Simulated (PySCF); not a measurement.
# Es (einsteinium, neutral) across methods

[Rn] 5f10 7s2 7p1, one real determinant (an excited configuration). All numbers are calculated (PySCF 2.14, scalar relativity by spin-free X2C-1e, in cc-pVDZ-X2C).

```json
{"method": "PBE", "E (hartree)": "-33829.27", "mean ε 7s α (eV)": "-6.252", "mean ε 7s β (eV)": "-5.757", "mean ε 7p α (eV)": "-2.311", "Σ⟨r²⟩ (bohr²)": "107.5", "⟨S²⟩": "8.779"}
{"method": "UHF", "E (hartree)": "-33818.44711", "mean ε 7s α (eV)": "-8.427", "mean ε 7s β (eV)": "-7.357", "mean ε 7p α (eV)": "-4.168", "Σ⟨r²⟩ (bohr²)": "110.4", "⟨S²⟩": "8.939"}
{"method": "r2SCAN", "E (hartree)": "-33827.88", "mean ε 7s α (eV)": "-6.253", "mean ε 7s β (eV)": "-5.833", "mean ε 7p α (eV)": "-2.473", "Σ⟨r²⟩ (bohr²)": "107.6", "⟨S²⟩": "8.858"}
{"method": "LDA", "E (hartree)": "-33809.69", "mean ε 7s α (eV)": "-6.483", "mean ε 7s β (eV)": "-6.003", "mean ε 7p α (eV)": "-2.270", "Σ⟨r²⟩ (bohr²)": "107.2", "⟨S²⟩": "8.762"}
```

Question: Estimate the same row for PBE0.

Answer: E (hartree) = -33828.13; mean ε 7s α (eV) = -6.955; mean ε 7s β (eV) = -6.359; mean ε 7p α (eV) = -2.854; Σ⟨r²⟩ (bohr²) = 107.7; ⟨S²⟩ = 8.796.

⟨L²⟩ = 36.09 against 56 for a pure K term, so this real determinant mixes terms. Spin-orbit coupling, absent here, splits the open shell strongly.
